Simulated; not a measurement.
Results of a calculation; reference values are marked as such.
Species: Cm+. Configuration: [Rn] 5f7 7s2 (the NIST ground configuration). Level of theory: Dirac Kohn-Sham, PBEsol, spin-unpolarised, spherical densities, finite nucleus; open shells are shared between the two j in proportion to 2j + 1; Fermi nuclear charge, rms radius 5.8153 fm (a radial shooting solver on a logarithmic mesh with Libxc functionals).

Spin-orbit splittings of the eigenvalues, e(l+1/2) - e(l-1/2), with zeta = 2 splitting/(2l+1) and mean radii in bohr:

| shell | occ. | splitting (eV) | zeta (eV) | <r> j=l-1/2 | <r> j=l+1/2 |
|---|---|---|---|---|---|
| 2p | 6 | 4737 | 3158 | 0.04255 | 0.05334 |
| 3p | 6 | 1103 | 735.6 | 0.1292 | 0.1486 |
| 3d | 10 | 218.4 | 87.37 | 0.1278 | 0.1334 |
| 4p | 6 | 294.0 | 196.0 | 0.2962 | 0.3338 |
| 4d | 10 | 53.28 | 21.31 | 0.3287 | 0.3398 |
| 4f | 14 | 14.39 | 4.111 | 0.3250 | 0.3304 |
| 5p | 6 | 73.38 | 48.92 | 0.6350 | 0.7148 |
| 5d | 10 | 10.96 | 4.384 | 0.7896 | 0.8173 |
| 5f | 7 | 1.407 | 0.4019 | 1.204 | 1.241 |
| 6p | 6 | 12.01 | 8.008 | 1.496 | 1.744 |

The calculation behind this took 0.22 s on one thread (processor not recorded).
